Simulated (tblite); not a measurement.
C7H15PS.
Cartesian coordinates in Å at the GFN2-xTB level; atoms count from 1:
```xyz
24
C7H15PS angstrom
C     -2.7380    1.3845   -0.1890
C     -2.8066   -0.0425   -0.5934
C     -1.9074   -0.9715   -0.2909
P     -0.4337   -0.7151    0.7446
C      0.2550   -2.4169    0.8125
S     -0.7080    0.0442    2.5146
C      0.7482    0.2224   -0.3315
C      2.0737    0.4446    0.3868
C      2.9924    1.3698   -0.4010
H     -2.5713    2.0162   -1.0623
H     -1.9387    1.5424    0.5324
H     -3.6834    1.6870    0.2595
H     -3.6704   -0.3211   -1.1881
H     -2.0479   -1.9963   -0.6127
H      0.4886   -2.7987   -0.1793
H     -0.4871   -3.0540    1.2943
H      1.1502   -2.4050    1.4329
H      0.2786    1.1839   -0.5584
H      0.8827   -0.3219   -1.2693
H      2.5732   -0.5146    0.5442
H      1.8685    0.8780    1.3695
H      2.5268    2.3433   -0.5395
H      3.9307    1.5116    0.1298
H      3.2121    0.9496   -1.3809
```

Computed values, GFN2-xTB/tblite, gas phase, harmonic and unscaled. Errors from tens to a few hundred cm⁻¹ against measured bands are possible. One conformer, not necessarily the lowest.

Harmonic wavenumbers (cm⁻¹): 47.7, 57.6, 70.6, 97.7, 130.2, 154.4, 171.5, 187.3, 206.3, 220.8, 235.8, 254.5, 280.9, 340.8, 391.4, 531.1, 617.8, 682.6, 713.5, 720.8, 762.1, 771.7, 825.0, 856.0, 878.8, 910.1, 945.6, 982.2, 997.8, 1033.1, 1068.0, 1080.8, 1108.2, 1202.7, 1208.9, 1216.7, 1266.6, 1305.5, 1308.3, 1338.2, 1393.3, 1416.0, 1417.0, 1430.8, 1437.9, 1454.9, 1466.3, 1486.8, 1502.3, 1503.0, 1674.0, 2941.0, 2949.8, 2963.5, 2973.8, 2989.7, 2991.0, 2999.2, 3008.6, 3014.3, 3019.6, 3025.0, 3026.5, 3034.1, 3037.7, 3041.9.

A = 1324, B = 780.3, C = 700.7 MHz; mass 162.063 u (most abundant isotopes); point group C1, symmetry number 1.

Q: Zero-point energy?

A: Half the sum of the wavenumbers: 44189 cm⁻¹ = 528.61 kJ/mol.

Q: Entropy at 273.15 K, 1 bar (ideal gas, RRHO, classical rotation)?

A: Translation 170.49, rotation 126.41, vibration 164.07: S = 461.0 J/(mol K).

Q: And Cp and H(273.15 K) − H(0)?

A: Cp = 189.01 J/(mol K), of which vibrations give 155.75 (their classical limit is 66 R = 548.8); H(273.15 K) − H(0) = 32.31 kJ/mol without the zero-point energy, 23.23 from vibrations.

Q: What must be added to the electronic energy to get the Gibbs energy at 273.15 K and 1 bar?

A: ZPE + [H(273.15 K) − H(0)] − T·S = 528.61 + 32.31 − 125.91 = 435.01 kJ/mol.

Q: How do the functions run with temperature in this model?

A: 
| T (K) | S (J/(mol K)) | Cp (J/(mol K)) | H − H(0) (kJ/mol) | G − H(0) (kJ/mol) | ln q(vib) |
| --- | --- | --- | --- | --- | --- |
| 50 | 260.0 | 67.2 | 2.32 | -10.67 | 0.76 |
| 100 | 319.1 | 105.4 | 6.70 | -25.21 | 2.63 |
| 298.15 | 478.1 | 201.4 | 37.19 | -105.34 | 10.43 |
| 373.15 | 527.3 | 238.3 | 53.69 | -143.06 | 13.15 |
| 500 | 605.0 | 293.9 | 87.56 | -214.94 | 17.57 |
| 750 | 740.5 | 374.3 | 171.78 | -383.59 | 25.76 |
| 1000 | 856.1 | 428.6 | 272.56 | -583.53 | 33.28 |

q(vib) and H(0) count from the zero-point level.

Hindered rotation and anharmonicity are outside this model. Other conformers, if any are populated, would add a mixing term that is left out. The structure is chiral; the term R ln 2 for an equal mix with its mirror image is left out.

The GFN2-xTB harmonic vibrations run behind this (24 atoms in its input) took 1.6 s of wall time on one thread of AMD EPYC 7B13. The host was shared with other jobs.
